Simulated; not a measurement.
Born–Oppenheimer molecular dynamics of ClH$_{5}$OSi$_{2}$ (9 atoms, charge 0, multiplicity 1). It goes on from the last frame of an earlier run, with new velocities.

Computed with RKS r2SCAN-D4/def2-SVP.

| Item | Value |
| --- | --- |
| ensemble | NVE (velocity Verlet) |
| time step | 0.5 fs |
| steps asked | 100 |
| starting velocities drawn for | 400 K |
| seed | 798431 |

Frames 0.5 fs apart, positions in Å.

Velocities at 0 fs (Å/ps):

```
Si -4.23 -0.91 -1.82
Cl 1.61 -0.62 1.05
H -18.67 3.56 31.52
H -11.54 5.38 11.38
O 4.80 -4.07 -0.24
Si 0.30 1.85 0.05
H 10.28 49.73 15.13
H 4.31 -0.98 -24.34
H -7.73 2.60 -17.66
```

```xyz
9
Properties=species:S:1:pos:R:3 time_fs=0 energy_less_start_eV=0.000 T=400
Si 0.317 -0.096 0.112
Cl -0.482 0.616 1.954
H 1.657 -0.882 0.328
H 0.464 0.964 -1.014
O -0.835 -1.205 -0.274
Si -1.535 -2.497 0.527
H -1.079 -2.684 1.872
H -2.976 -2.082 0.578
H -1.704 -3.660 -0.357
9
Properties=species:S:1:pos:R:3 time_fs=0.5 energy_less_start_eV=-0.016 T=417
Si 0.315 -0.097 0.112
Cl -0.481 0.616 1.955
H 1.647 -0.879 0.344
H 0.458 0.966 -1.007
O -0.832 -1.207 -0.274
Si -1.535 -2.496 0.527
H -1.073 -2.660 1.881
H -2.974 -2.082 0.566
H -1.706 -3.659 -0.366
9
Properties=species:S:1:pos:R:3 time_fs=1 energy_less_start_eV=-0.037 T=440
Si 0.313 -0.097 0.111
Cl -0.481 0.616 1.956
H 1.635 -0.874 0.359
H 0.452 0.967 -0.998
O -0.830 -1.209 -0.274
Si -1.535 -2.495 0.527
H -1.065 -2.636 1.891
H -2.972 -2.083 0.556
H -1.708 -3.660 -0.375
9
Properties=species:S:1:pos:R:3 time_fs=1.5 energy_less_start_eV=-0.060 T=465
Si 0.311 -0.098 0.110
Cl -0.480 0.616 1.956
H 1.621 -0.867 0.375
H 0.445 0.966 -0.986
O -0.827 -1.211 -0.274
Si -1.535 -2.494 0.527
H -1.056 -2.614 1.903
H -2.970 -2.083 0.546
H -1.707 -3.661 -0.384
9
Properties=species:S:1:pos:R:3 time_fs=2 energy_less_start_eV=-0.079 T=487
Si 0.309 -0.098 0.109
Cl -0.479 0.615 1.956
H 1.605 -0.859 0.390
H 0.438 0.963 -0.973
O -0.825 -1.213 -0.275
Si -1.536 -2.493 0.526
H -1.046 -2.592 1.915
H -2.969 -2.084 0.537
H -1.704 -3.663 -0.392
9
Properties=species:S:1:pos:R:3 time_fs=2.5 energy_less_start_eV=-0.093 T=502
Si 0.307 -0.099 0.108
Cl -0.478 0.615 1.957
H 1.589 -0.849 0.406
H 0.430 0.960 -0.959
O -0.822 -1.215 -0.275
Si -1.536 -2.491 0.526
H -1.035 -2.572 1.927
H -2.967 -2.084 0.530
H -1.700 -3.665 -0.400
9
Properties=species:S:1:pos:R:3 time_fs=3 energy_less_start_eV=-0.098 T=507
Si 0.305 -0.099 0.108
Cl -0.477 0.615 1.957
H 1.572 -0.837 0.420
H 0.423 0.957 -0.943
O -0.819 -1.218 -0.276
Si -1.537 -2.490 0.526
H -1.024 -2.552 1.940
H -2.967 -2.085 0.524
H -1.693 -3.668 -0.406
9
Properties=species:S:1:pos:R:3 time_fs=3.5 energy_less_start_eV=-0.094 T=502
Si 0.303 -0.100 0.107
Cl -0.476 0.615 1.957
H 1.555 -0.825 0.435
H 0.415 0.953 -0.927
O -0.816 -1.220 -0.277
Si -1.538 -2.489 0.525
H -1.012 -2.534 1.951
H -2.966 -2.085 0.519
H -1.684 -3.671 -0.411
9
Properties=species:S:1:pos:R:3 time_fs=4 energy_less_start_eV=-0.081 T=488
Si 0.301 -0.100 0.106
Cl -0.474 0.614 1.957
H 1.539 -0.811 0.450
H 0.407 0.949 -0.910
O -0.813 -1.222 -0.278
Si -1.539 -2.487 0.525
H -1.000 -2.517 1.960
H -2.967 -2.086 0.515
H -1.674 -3.673 -0.415
9
Properties=species:S:1:pos:R:3 time_fs=4.5 energy_less_start_eV=-0.061 T=466
Si 0.299 -0.101 0.106
Cl -0.473 0.614 1.958
H 1.524 -0.798 0.464
H 0.400 0.945 -0.894
O -0.810 -1.225 -0.279
Si -1.540 -2.486 0.524
H -0.989 -2.501 1.968
H -2.968 -2.086 0.512
H -1.661 -3.676 -0.418
9
Properties=species:S:1:pos:R:3 time_fs=5 energy_less_start_eV=-0.039 T=442
Si 0.297 -0.101 0.106
Cl -0.472 0.614 1.958
H 1.511 -0.784 0.478
H 0.392 0.943 -0.879
O -0.807 -1.228 -0.280
Si -1.541 -2.485 0.524
H -0.978 -2.486 1.973
H -2.970 -2.086 0.511
H -1.647 -3.679 -0.418
9
Properties=species:S:1:pos:R:3 time_fs=5.5 energy_less_start_eV=-0.019 T=421
Si 0.295 -0.102 0.106
Cl -0.471 0.614 1.958
H 1.500 -0.771 0.493
H 0.385 0.942 -0.865
O -0.804 -1.230 -0.281
Si -1.542 -2.483 0.523
H -0.968 -2.473 1.976
H -2.972 -2.087 0.511
H -1.631 -3.681 -0.418
```

Of the whole run (50 fs, mean temperature of the second half 479 K): The conserved energy stayed within 0.17 meV per atom of its start (net change -0.018 meV per atom), so the integration is sound. A run of 0.05 ps of so small a system gives no equilibrium averages.

Time of the run: 5.6 min on 2 threads of Arm Neoverse V1, on a shared host, peak memory 0.14 GiB.
